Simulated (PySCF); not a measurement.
Compound: C3H5BF3N.
SMILES: `FC(CC#[N+][BH3-])(F)F`

Method used: TDDFT PBE0/def2-SVPD, vertical, gas phase, core orbitals frozen in the response in PySCF 2.14.0, density-fitted response routines. Isolated species at its PBE0-D3(BJ)/def2-SVP geometry, gas phase. Torsions of this conformer, `[BH3-:1][N+:2]#[C:3][CH2:4][C:5]([F:6])([F:7])[F:8]`: C3–C4–C5–F6 179°.

What does the calculation give for the low-lying excited states?

```json
{"state": "S1", "E (eV)": "5.31", "E (hartree)": "0.1950", "f": "0.0011", "|μ| (D)": "0.24", "symmetry": "–", "main configurations (H = HOMO, L = LUMO)": "H→L (90%)"}
{"state": "S2", "E (eV)": "5.54", "E (hartree)": "0.2036", "f": "0.016", "|μ| (D)": "0.88", "symmetry": "A′", "main configurations (H = HOMO, L = LUMO)": "H-1→L (61%), H→L+1 (37%)"}
{"state": "S3", "E (eV)": "5.64", "E (hartree)": "0.2071", "f": "0.0045", "|μ| (D)": "0.46", "symmetry": "A″", "main configurations (H = HOMO, L = LUMO)": "H-1→L+1 (90%)"}
{"state": "S4", "E (eV)": "6.60", "E (hartree)": "0.2426", "f": "0.618", "|μ| (D)": "4.97", "symmetry": "A′", "main configurations (H = HOMO, L = LUMO)": "H→L+1 (56%), H-1→L (36%)"}
{"state": "S5", "E (eV)": "6.90", "E (hartree)": "0.2536", "f": "0.0085", "|μ| (D)": "0.57", "symmetry": "A″", "main configurations (H = HOMO, L = LUMO)": "H→L+2 (96%)"}
{"state": "S6", "E (eV)": "6.96", "E (hartree)": "0.2558", "f": "0.078", "|μ| (D)": "1.71", "symmetry": "A′", "main configurations (H = HOMO, L = LUMO)": "H-1→L+2 (91%)"}
```

The lowest singlet lies at 5.31 eV (234 nm, ultraviolet) and is very weak; its leading configuration is HOMO→LUMO (90%). The most intense listed level is S4 at 6.60 eV (188 nm, f = 0.618), 1.30 eV above S1. Löwdin shares by element: HOMO (one of a set within 0.03 eV) hydrogen 40% or more, boron 38%, nitrogen 10%; LUMO carbon 48%, nitrogen 31% (atoms not listed hold the other 21%). Orbital energies (eV): HOMO-3 -11.85, HOMO-2 -10.93, HOMO-1 -7.97, HOMO -7.97, LUMO -1.24, LUMO+1 -0.94, LUMO+2 -0.12. The oscillator strengths of these states sum to 0.726; summed over the whole spectrum of an exact calculation they would give the number of electrons, 62 (Thomas–Reiche–Kuhn). The listed states span 1.66 eV, and the widest gap between neighbours is 0.97 eV (S3 to S4). Symmetry labels in Cs follow from the direction of the transition dipole and are given only for states with f of 0.002 or more. The window holds the lowest 6 singlets.

The TDDFT PBE0/def2-SVPD run behind this (13 atoms in its input) took 72 s of wall time on one thread (processor not recorded).
